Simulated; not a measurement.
Values are calculated unless marked as measured or tabulated.
Rb18+, configuration [Ar] 3d0.75 4d0.25 (fractional occupations, a model configuration).

Code: a radial shooting solver on a logarithmic mesh with Libxc functionals. Model: scalar-relativistic Kohn-Sham, BLYP, spin-polarised, spherical densities, point nucleus; open shells are filled with parallel spins first (spin-orbit coupling, left out, can overturn this in heavy ions).

Energy parts (hartree):
| part | energy |
|---|---|
| total | -2803.38942 |
| kinetic | 2876.41328 |
| electron-nucleus | -6273.23935 |
| Hartree | 672.57987 |
| exchange-correlation | -79.14322 |

Orbitals (lengths in bohr, moments of r in powers of bohr; <r^-3> diverges for s and p1/2):
orbital	occ.	eigenvalue (hartree)	<1/r>	<r^-3>
1s up	1	-577.4277	37.87	-
1s down	1	-577.4274	37.87	-
2s up	1	-98.64023	8.479	-
2s down	1	-98.57341	8.483	-
2p up	3	-90.36119	8.274	1657
2p down	3	-90.31121	8.278	1658
3s up	1	-31.79159	3.167	-
3s down	1	-31.70635	3.163	-
3p up	3	-29.12222	3.058	338.4
3p down	3	-29.03441	3.053	337.2
3d up	0.75	-25.16560	2.894	48.00
3d down	0	-25.06195	2.891	47.90
4s up	0	-15.10117	1.547	-
4s down	0	-15.07693	1.541	-
4p up	0	-14.08372	1.493	107.9
4p down	0	-14.06082	1.487	106.8
4d up	0.25	-12.61012	1.411	15.31
4d down	0	-12.58497	1.406	15.19

The highest occupied level is 4d up at -343.14 eV. The configuration is held as typed, so some empty levels lie below it. The density falls to 0.001 e/bohr^3 at r = 1.64 bohr. Spin moment in Bohr magnetons: 1. Summed over all electrons, <r^2> = 2.554 bohr^2, which gives a Langevin (diamagnetic) susceptibility term of -2.02 x 10^-6 cm^3/mol.

The run behind this took 0.21 s (wall time) on one thread (processor not recorded).
